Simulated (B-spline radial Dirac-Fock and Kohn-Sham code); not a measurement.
**Dipole and non-dipole photoemission parameters of Ra²⁺ 6p1/2**

System: radium as Ra²⁺ in the configuration [Xe] 4f14 5d10 6s2 6p6; threshold 37.40 eV (orbital energy of the model). Level of theory: Dirac-Hartree-Slater photoionisation with a Latter tail; cross sections with all multipoles, angular parameters from the dipole term and its interference with E2; a radial B-spline solver.

The run's input, task.json:

```json
{"items": [{
  "Z": 88,
  "q": 2,
  "cfg": [[1, 0, 2], [2, 0, 2], [2, 1, 6], [3, 0, 2], [3, 1, 6], [3, 2, 10], [4, 0, 2], [4, 1, 6], [4, 2, 10], [4, 3, 14], [5, 0, 2], [5, 1, 6], [5, 2, 10], [6, 0, 2], [6, 1, 6]],
  "A": 226,
  "rrms": 5.7211,
  "do": "xps",
  "hv": [53.7, 60, 104.0, 108.0, 121.0, 200, 277.0, 367.0, 400.0, 403.0, 457.0, 552.0, 732.0, 800, 831.0, 877.0, 888.0, 967.0, 1000, 1253.6, 2000, 3420.0, 3440.0, 3520.0, 5310.0, 6000, 6960.0, 7290.0, 13300.0, 15000]
}]}
```

Command: `python xray2_run.py task.json out`

For linearly polarised light dσ/dΩ = σ/(4π) [1 + β P₂(cos θ) + (δ + γ cos²θ) sin θ cos φ], with θ from the polarisation vector and φ the angle between the beam and the projection of the electron momentum on the plane normal to the polarisation.

```csv
hν (eV),σ (kb),β,γ,δ
53.7,1070,1.878,0.126,-0.007
60,768,1.813,0.161,-0.008
104,148,1.203,0.339,-0.011
108,132,1.145,0.335,-0.010
121,94.5,0.964,0.324,-0.007
200,?,?,?,?
277,13.0,-0.014,-0.020,0.044
367,8.05,0.137,0.018,0.048
400,7.11,0.230,0.059,0.046
403,7.04,0.238,0.063,0.046
457,5.97,0.396,0.139,0.041
552,4.76,0.649,0.265,0.032
732,3.47,0.998,0.430,0.017
800,3.14,1.092,0.466,0.012
831,3.01,1.130,0.479,0.011
877,2.83,1.181,0.494,0.008
888,2.79,1.193,0.497,0.008
967,2.53,1.266,0.511,0.005
1000,2.43,1.293,0.514,0.003
1253.6,1.85,1.446,0.501,-0.003
2000,1.00,1.639,0.322,-0.008
3420,0.458,1.723,0.063,-0.009
3440,0.454,1.723,0.061,-0.009
3520,0.438,1.724,0.053,-0.009
5310,0.220,1.723,-0.003,-0.009
6000,0.177,1.715,0.019,-0.010
6960,0.135,1.702,0.074,-0.009
7290,0.124,1.697,0.097,-0.009
13300,0.0367,1.604,0.657,0.002
15000,0.0283,1.579,0.821,0.007
```

Question: Give the values at 200 eV.

Answer: σ = 25.8 kb, β = 0.221, γ = 0.115, δ = 0.023.

Values without a named source are computed, but for edge energies of neutral atoms, which are taken from tables.
